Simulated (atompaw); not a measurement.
## Building the PAW (atompaw) potential for Pu (PBEsol, scalar-relativistic).

* Element: plutonium (Pu)
* Generator: atompaw 4.2.0.5
* Type: PAW
* Functional: PBEsol
* Relativity: scalar-relativistic
* Frozen core: [Xe] 4f14 5d10 6s2
* Valence charge: 14
* Reference configuration: 5f6 6p6 6d0 7s2 7p0
* Partial waves: 7s (bound): rc 3.00 bohr; 7s channel at 0.65 Ry: rc 3.00 bohr; 6p (bound): rc 2.55 bohr; 7p (bound, empty): rc 3.00 bohr; 6d (bound, empty): rc 3.00 bohr; 6d channel at 2 Ry: rc 3.00 bohr; 5f (bound): rc 3.00 bohr; 5f channel at 0.7 Ry: rc 3.00 bohr
* Local potential: troulliermartins scheme with l = 4 at 0 Ry, radius 2.35 bohr
* Core correction: smooth core density matched at 2.55 bohr
* Augmentation charge: besselshape compensation charge, radius 2.75 bohr; PAW radius 3.00 bohr; waves and projectors: custom rrkj gramschmidtortho

All-electron outer shells of the reference configuration (PBEsol, scalar-relativistic, ld1.x):

| shell | level (eV) | outermost node (bohr) | outermost maximum (bohr) |
| --- | --- | --- | --- |
| 5d | -105.93 | 0.41 | 0.76 |
| 6s | -49.08 | 0.75 | 1.29 |
| 6p | -22.41 | 0.85 | 1.56 |
| 7s | -3.88 | 1.69 | 3.47 |
| 5f | -2.00 | 0.42 | 0.99 |
| 6d | -1.34 | 1.03 | 2.48 |
| 7p | -0.93 | 2.18 | 5.11 |

**Question.** Does the generator finish with these settings?

**Answer.** No. atompaw 4.2.0.5 stopped with "atompaw: The overlap operator has at least one negative eigenvalue!": the overlap operator built from these waves and projectors is not positive definite.

Run time: the atompaw run behind this lasted 11 s of wall time on one thread (processor not recorded).
